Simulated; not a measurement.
Values are calculated unless marked as measured or tabulated.
Polarisability of neutral tin, [Kr] 4d10 5s2 5p2, at imaginary frequency. Code: a radial shooting solver on a logarithmic mesh with Libxc functionals. Model: scalar-relativistic Kohn-Sham, PBE, spin-unpolarised, spherical densities, finite nucleus; Fermi nuclear charge, rms radius 4.6519 fm. Response by self-consistent Sternheimer equations with the Hartree and adiabatic LDA kernel, the relativistic mass of each level held fixed and spin-orbit coupling left out.

w (hartree)  alpha1(iw) (bohr^3)
0.00266                    66.97
0.0143                     66.55
0.0360                     64.33
0.0697                     58.42
0.118                      48.49
0.186                      36.70
0.280                      25.64
0.413                      16.79
0.605                      10.49
0.892                      6.369
1.35                       3.771
2.12                       2.103
3.59                       1.008
6.94                      0.3578
17.5                     0.07730

Static values: alpha1 = 66.98 bohr^3 (9.926 angstrom^3; uncoupled 98.24). C6 = 734.8, triple-dipole C9 = 34120 atomic units. One-pole (London) frequency 4 C6 / (3 alpha1^2) = 0.218 hartree, against 0.136 for minus the highest occupied eigenvalue. Recommended static value: 53 bohr^3 (Schwerdtfeger and Nagle, 2023 table).

Beside tabulated values, note that spin-unpolarised runs miss the spin-polarisation part of the exchange energy of open shells.

The run behind this took 0.7 s of wall time on one thread (processor not recorded).
